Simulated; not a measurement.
Isolated molecules relaxed with PBE0-D4/def2-TZVP; ΔE leaves out vibrations. CBS: MP2 limit from def2 TZ/QZ plus the TZ coupled-cluster correction, frozen cores. This one scheme is used for every species. Functionals use def2-TZVPP. For Ge outer-core shells are correlated without core-valence functions, which leaves a few kJ/mol of doubt a bond. Scalar relativity is left out up to krypton.

Reaction (substitution at a C–C bond): `N#CC1CC1` + `[SH][GeH3]` → `N#C[S][GeH3]` + `C1CC1`

```json
{"level": "revPBE", "ΔE (kJ/mol)": "22.8"}
{"level": "r2SCANh", "ΔE (kJ/mol)": "29.3"}
```

(1) What does CCSD(T)/CBS give? (An estimate is asked.)

(2) What do rigid-rotor, harmonic-oscillator terms from PBE0-D4/def2-TZVP frequencies (298.15 K, 1 bar) make of the CCSD(T)/CBS value? (An estimate is asked.)

Largest T1 diagnostic among the species: 0.013.

Results:

(1) The program gave: +32.1 kJ/mol. The listed levels differ from it by -9.3, -2.8 kJ/mol.

(2) Computed: ΔZPE = +4.7 kJ/mol, ΔH = +36.9 kJ/mol, ΔS = -11 J/(mol·K), ΔG = +40.3 kJ/mol.

From PBE to PBE0 (25 % exact exchange), in def2-TZVPP and without D4, ΔE moves by +5.8 kJ/mol. At CCSD(T), def2-SVP lies +6.8 kJ/mol from the extrapolated value and def2-TZVPP −0.5 kJ/mol. In def2-TZVPP, CCSD(T) changes the Hartree–Fock value by −11.8 kJ/mol (the triples alone add −3.2 kJ/mol) and MP2 changes it by −15.2 kJ/mol.

CCSD(T)/CBS has its own doubt, a few kJ/mol and more with outer-core shells, so smaller differences from it don't rank the levels.

Wall times of runs on species here (6 to 10 atoms): CCSD(T)/def2-SVP single point (4 runs), 1.1 to 4.3 s each; PBE0-D4/def2-TZVPP single point (4 runs), 1.5 to 3 s each; PBE0-D4/def2-TZVP relaxation (4 runs), 8.5 to 19 s each; CCSD(T)/def2-TZVPP single point (4 runs), 13 to 72 s each; PBE0-D4/def2-TZVP vibrational analysis (4 runs), 33 to 95 s each. They ran on 2 to 4 threads of AMD EPYC 7B13 or Arm Neoverse V2 (where recorded). Some hosts were shared with other jobs. The program was a development build.
